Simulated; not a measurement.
Reactions of C₂H₈SeSi (`CC[Se][SiH3]`).

Computed with an electronic-structure code on PBE0-D4/def2-TZVP structures; ΔE is electronic, products minus reactants. CCSD(T)/CBS is the MP2 limit (def2-TZVPP, def2-QZVPP) plus CCSD(T) − MP2 in def2-TZVPP, frozen cores. This one scheme is used for every species. Elements past krypton have def2 core potentials. For In, Se outer-core shells are correlated without core-valence functions, which leaves a few kJ/mol of doubt a bond. Scalar relativity is left out up to krypton. One conformer a species, not always the lowest. Close contacts that the SMILES don't draw, and that count in the energies: Cl···B 2.13 Å in `BC(C)Cl`.

Order these by ΔE at CCSD(T)/CBS, lowest first. (Estimate.)
A. `CC[Se][SiH3]` + `[SiH3][SiH]1BC1` → `[SiH3]B1C[SiH]1[SiH3]` + `CC[SeH]`
B. `CC[Se][SiH3]` + `F[SiH2]C[SiH3]` → `[SiH3]C[Se][SiH3]` + `CC[SiH2]F`
C. `CC[Se][SiH3]` + BH₃ → `B[Se]CC` + SiH₄
D. `CC[Se][SiH3]` + `C=[CH][InH2]` → `C=C[Se]CC` + `[SiH3][InH2]`
E. `CC[Se][SiH3]` + `BC(C)Cl` → `CC[Se]C` + `BC([SiH3])Cl`
F. `CC[Se][SiH3]` + `NC[SeH]` → `C[Se]CN` + `C[Se][SiH3]`
G. `CC[Se][SiH3]` + `CC[NH][AlH2]` → `CC[N](C)[AlH2]` + `C[Se][SiH3]`

C (-0.51 eV), F (-0.11 eV), B (+0.20 eV), G (+0.39 eV), D (+0.48 eV), A (+0.58 eV), E (+0.77 eV).

Largest T1 diagnostic: 0.015, for `[SiH3]B1C[SiH]1[SiH3]`.

Wall times of runs on species here: PBE0-D4/def2-TZVP vibrational analysis (15 runs), 3.5 s to 4.4 min each. They ran on 2 to 4 threads of various AMD EPYC, Arm Neoverse and Intel Xeon processors (where recorded), plus one NVIDIA H100 GPU for one of the runs. Some shared hosts and GPUs; development build.
